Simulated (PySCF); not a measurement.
Here is a job for PySCF.
```python
from pyscf import gto, scf, dft

mol = gto.M(
    atom='''
Si   -0.032698   -0.015437    0.553070
F     1.105724   -0.706254   -0.386345
F    -1.054860    0.730267   -0.473986
''',
    basis='6-31g**',
    charge=0,
    spin=2,
    verbose=4,
)

mf = dft.UKS(mol)
mf.xc = 'wb97x'
mf.kernel()
```

Problem. Estimate the HOMO energy that WB97X/6-31G** (PySCF) returns for this input.

Solution. -7.07 eV

Problem. Predict the total energy from WB97X/6-31G**.

Solution. -489.059563 Ha

Problem. Estimate the nuclear repulsion energy that WB97X/6-31G** returns for this input.

Solution. 98.3405 Eh

Problem. Give the number of basis functions at the level WB97X/6-31G**.

Solution. 46

Problem. Predict the <S^2> from WB97X/6-31G**.

Solution. 2.002

These values belong to the triplet set by spin=2, an excited state: the ground state of SiF2 is a singlet.
